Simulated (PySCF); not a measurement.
Identify the unknown among the candidates.

All candidates are C5H9ClSi2.

| technique | computed result |
| --- | --- |
| NMR, other nuclei | isotropic shieldings of nuclei other than C and H, by class: 431 (1 Si), 435 (1 Si), 610 (1 Cl) ppm [GIAO B97-2/pcSseg-1] |
| 13C NMR | chemical shifts (computed TMS as zero) by class: 157.5 (1 C), 138.8 (1 C), 116.5 (1 C), 78.6 (1 C), 6.6 (1 C) ppm [GIAO B97-2/pcSseg-1] |
| Triplet | lowest triplet excitation (Tamm–Dancoff): 3.67 eV [TDA CAM-B3LYP/def2-SVPD] |
| Rotational structure | rotational constants A, B, C: 1.737, 0.666, 0.488 GHz [PBE0-D3(BJ)/def2-SVP] |
| Valence photoelectron | vertical ionisation energy: 9.50 eV [ΔSCF CAM-B3LYP/def2-SVPD] |
| Dipole | 2.94 D [CAM-B3LYP/def2-SVPD] |
| UV, strongest line | among the 10 lowest singlet transitions: S2 at 5.83 eV (213 nm, f = 0.236) [TDDFT CAM-B3LYP/def2-SVPD] |
| UV, first state | lowest singlet excitation: 5.74 eV (216 nm, f = 0.000) [TDDFT CAM-B3LYP/def2-SVPD] |
| 1H NMR | chemical shifts (computed TMS as zero) by class: 6.75 (1 H), 4.48 (2 H), 4.33 (3 H), 2.00 (3 H) ppm [GIAO B97-2/pcSseg-1] |
| Polarisability | 128.8 au [CAM-B3LYP/def2-SVPD] |

The electronic properties come from PySCF, for the isolated species, density fitting. Levels stand in brackets. The structure is a single PBE0-D3(BJ)/def2-SVP conformer in the gas phase; no vibrational or solvent corrections. NMR classes are plain means over equivalent atoms (diastereotopic ones count apart unless rotation or inversion swaps them), as if these changed places fast.

Question: Which candidate is it?
A. `C#C[C@@H]1[SiH2]C[Si@H]1CCl`
B. `[SiH3]C#C[Si@H](Cl)C1CC1`
C. `[SiH3]C[Si]1(Cl)C=CC=C1`
D. `CC#C[SiH2]/C(Cl)=C\[SiH3]`
E. `CC#C[SiH2]/C(Cl)=C/[SiH3]`

Answer: D. It is `CC#C[SiH2]/C(Cl)=C\[SiH3]`. Numbering: `[CH3:1][C:2]#[C:3][SiH2:4]/[C:5]([Cl:6])=[CH:7]\[SiH3:8]`. Its formula, C5H9ClSi2, gives 3 degrees of unsaturation: 0 rings and 3 π bonds in the structure found. 5 carbons fall into 5 classes; from least to most shielded: vinylic C–Cl carbon [C5] (157.5 ppm), alkene CH carbon [C7] (138.8 ppm), alkyne carbon [C2] (116.5 ppm), alkyne carbon [C3] (78.6 ppm), propargylic carbon [C1] (6.6 ppm). Hydrogen classes from least to most shielded: 1 H on an alkene CH carbon, C7 (6.75 ppm), 2 H on an SiH2 silicon, Si4 (4.48 ppm), 3 H on an SiH3 silicon, Si8 (4.33 ppm, a mean of values up to 0.5 ppm apart in this geometry), 3 H on a propargylic carbon, C1 (2.00 ppm). The other shieldings belong to: 431 ppm, SiH2 silicon [Si4]; 435 ppm, SiH3 silicon [Si8]; 610 ppm, vinyl chlorine [Cl6]. The first electron is taken from the HOMO, whose largest Löwdin shares are 0.28 on the vinyl chlorine, 0.28 on the alkene CH carbon, 0.26 on the vinylic C–Cl carbon and 0.06 on the SiH3 silicon. By its constants the optimised geometry is an asymmetric top.

The others, at the same levels:
- `C#C[C@@H]1[SiH2]C[Si@H]1CCl` fails: its computed 13C shifts are 81.6 (1 C), 70.4 (1 C), 32.7 (1 C), 2.4 (1 C), -9.1 (1 C) ppm, 1H shifts are 4.92 (1 H), 4.87 (1 H), 4.83 (1 H), 3.09 (1 H), 2.64 (1 H), 1.95 (1 H), 1.41 (1 H), 0.73 (1 H), 0.44 (1 H) ppm and vertical ionisation energy is 8.86 eV (against 9.50 eV).
- `[SiH3]C#C[Si@H](Cl)C1CC1` fails: its computed 13C shifts are 115.6 (1 C), 109.5 (1 C), 4.3 (1 C), 3.8 (1 C), 0.3 (1 C) ppm, 1H shifts are 4.18 (1 H), 4.11 (3 H), 0.79 (1 H), 0.76 (1 H), 0.41 (1 H), 0.40 (1 H), -0.04 (1 H) ppm and lowest singlet excitation is 5.42 eV (229 nm, f = 0.000) (against 5.74 eV).
- `[SiH3]C[Si]1(Cl)C=CC=C1` fails: it has 3 carbon classes against 5; its computed 13C shifts are 152.1 (2 C), 132.4 (2 C), -6.9 (1 C) ppm, 1H shifts are 6.93 (2 H), 6.04 (2 H), 4.04 (3 H), 0.02 (2 H) ppm and lowest singlet excitation is 4.25 eV (292 nm, f = 0.034) (against 5.74 eV).
- `CC#C[SiH2]/C(Cl)=C/[SiH3]` fails: its computed 13C shifts are 163.9 (1 C), 140.4 (1 C), 113.1 (1 C), 76.2 (1 C), 6.5 (1 C) ppm, rotational constant A is 1.631 GHz (against 1.737 GHz) and smallest rotational constant is 0.430 GHz (against 0.488 GHz).

Each candidate is one conformer, not necessarily the lowest. The conformers computed, where there is a choice (atom-mapped SMILES and torsion angles):
- `[CH3:1][C:2]#[C:3][SiH2:4]/[C:5]([Cl:6])=[CH:7]\[SiH3:8]`: C3–Si4–C5–Cl6 179°
- `[CH:1]#[C:2][C@@H:3]1[SiH2:4][CH2:5][Si@H:6]1[CH2:7][Cl:8]`: C5–Si6–C7–Cl8 -64°
- `[SiH3:1][C:2]#[C:3][Si@H:4]([Cl:5])[CH:6]1[CH2:7][CH2:8]1`: C3–Si4–C6–C7 -159°
- `[SiH3:1][CH2:2][Si:3]1([Cl:4])[CH:5]=[CH:6][CH:7]=[CH:8]1`: Si1–C2–Si3–Cl4 -65°
- `[CH3:1][C:2]#[C:3][SiH2:4]/[C:5]([Cl:6])=[CH:7]/[SiH3:8]`: C3–Si4–C5–Cl6 -179°

Wall time of the runs with 17 atoms in the input: B97-2/pcSseg-1 NMR shielding (5 runs), 23 to 59 s each; PBE0-D3(BJ)/def2-SVP geometry optimisation (2 runs), 1.9 to 5.1 min each; TDDFT CAM-B3LYP/def2-SVPD (4 runs), 2.7 to 7.6 min each. They ran on one thread of Arm Neoverse N1 or Arm Neoverse V2. This isn't a like-for-like benchmark. The hosts were shared, so the times are rough.
